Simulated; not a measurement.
Isoelectronic series with 17 electrons, each ion in its NIST ground configuration. Calculated with a radial shooting solver on a logarithmic mesh with Libxc functionals: scalar-relativistic Kohn-Sham, r2SCAN, spin-polarised, spherical densities, finite nucleus; open shells are filled with parallel spins first (spin-orbit coupling, left out, can overturn this in heavy ions); meta-GGA in the generalised Kohn-Sham scheme; Fermi nuclear charge, rms radius of each element as measured or else 0.836 A^(1/3) + 0.57 fm. Total energies (hartree) and mean radii <r> (bohr):

ion    configuration  E (hartree)  3p down   3p up  3s down   3s up
Cl      [Ne] 3s2 3p5   -461.59562    1.857   1.820    1.551   1.540
Mn8+    [Ne] 3s2 3p5  -1136.92461   0.7955  0.7928   0.7820  0.7796
As16+   [Ne] 3s2 3p5  -2130.18216   0.5198  0.5188   0.5261  0.5250
Nb24+   [Ne] 3s2 3p5  -3450.55341   0.3864  0.3859   0.3954  0.3948
In32+   [Ne] 3s2 3p5  -5111.22596   0.3070  0.3067   0.3153  0.3150
La40+   [Ne] 3s2 3p5   -7129.7754   0.2540  0.2538   0.2608  0.2606
Tb48+   [Ne] 3s2 3p5   -9529.1542   0.2160  0.2159   0.2210  0.2209
Ta56+   [Ne] 3s2 3p5  -12339.1594   0.1874  0.1872   0.1905  0.1904
Tl64+   [Ne] 3s2 3p5  -15599.0745   0.1649  0.1648   0.1662  0.1661
Ac72+   [Ne] 3s2 3p5  -19360.7369   0.1468  0.1467   0.1461  0.1460
Bk80+   [Ne] 3s2 3p5  -23695.1319   0.1318  0.1317   0.1291  0.1291
Db88+   [Ne] 3s2 3p5  -28701.1676   0.1192  0.1191   0.1143  0.1143

Run times: 12 timed runs behind this took 0.14 to 0.17 s of wall time each (median 0.16 s), on one thread (processor not recorded).
